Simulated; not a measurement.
All-electron atom: Am LXXIV in [Ar] 3d4.

All-electron calculation, Dirac Kohn-Sham, PBE, spin-unpolarised, spherical densities, finite nucleus; open shells fill j = l - 1/2 first; Fermi nuclear charge, rms radius 5.9048 fm. Program: a radial shooting solver on a logarithmic mesh with Libxc functionals.

Energy parts (eV):
total: -666490.13
kinetic: 863048.16
electron-nucleus: -1596138.67
Hartree: 74416.15
exchange-correlation: -7815.77

Orbitals (lengths in bohr, moments of r in powers of bohr):
orbital,occ.,eigenvalue (eV),<r>,<r^4>
1s1/2,2,-130945.5,0.01302,1.651e-07
2s1/2,2,-29369.37,0.05352,0.00002146
2p1/2,2,-28625.43,0.04310,0.00001208
2p3/2,4,-24082.96,0.05356,0.00002381
3s1/2,2,-11191.49,0.1345,0.0006494
3p1/2,2,-10886.80,0.1254,0.0005336
3p3/2,4,-9717.410,0.1420,0.0008371
3d3/2,4,-9290.956,0.1211,0.0004900
3d5/2,0,-9046.586,0.1259,0.0005563
4s1/2,0,-5777.228,0.2586,0.007921
4p1/2,0,-5643.757,0.2516,0.007352
4p3/2,0,-5201.246,0.2741,0.01019

The highest occupied level is 3d3/2 at -9291.0 eV. The electron density at the nucleus is 7.817e+06 e/bohr^3.

Cost: the calculation behind this took 0.06 s of wall time on one thread (processor not recorded).
